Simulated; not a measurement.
Values are calculated unless marked as measured or tabulated.
Neutral rhenium, configuration [Kr] 4d10 4f14 5s2 5p5 5d5 6s2 7s1 (not the ground configuration). Level of theory: non-relativistic Kohn-Sham, BLYP, spin-polarised, spherical densities, point nucleus; open shells are filled with parallel spins first (spin-orbit coupling, left out, can overturn this in heavy ions); relativity is left out, which matters for an element this heavy (a radial shooting solver on a logarithmic mesh with Libxc functionals).

Normalised radial functions P(r) = r R(r), r in bohr:

```
   r/bohr * 4f down, o 6s down, + 6p up (the largest magnitude, 1.36, reaches the edge; | marks zero, & curves that meet)
 0.002559                             &o
 0.004236                             &o
 0.007011                             &o
  0.01161                             &o
  0.01921                             *&
   0.0318                            o*+
  0.05264                           o |&
  0.08714                            o+  *
   0.1454                           + | o      *
   0.2407                             &                   *
   0.3984                         o   |  +                       *
   0.6595                           + |  o                 *
    1.092                        +    |    o   *
    1.807                     o       | * +
    2.992                o            *          +
    4.952                       o     *       +
    8.197                            o* +
    13.57                             &
    22.46                             &
```

4f down: eigenvalue -60.820 eV, 0 radial nodes, <r> = 0.560 bohr, 90 % of the charge inside 0.911 bohr. 6s down: eigenvalue -8.116 eV, 5 radial nodes at r = 0.0257, 0.0964, 0.243, 0.553, 1.35 bohr, <r> = 3.15 bohr, 90 % of the charge inside 4.61 bohr. 6p up (empty): eigenvalue -4.479 eV, 4 radial nodes at r = 0.0827, 0.235, 0.568, 1.50 bohr, <r> = 3.82 bohr, 90 % of the charge inside 5.75 bohr.

The run behind this took 0.28 s of wall time on one thread (processor not recorded).
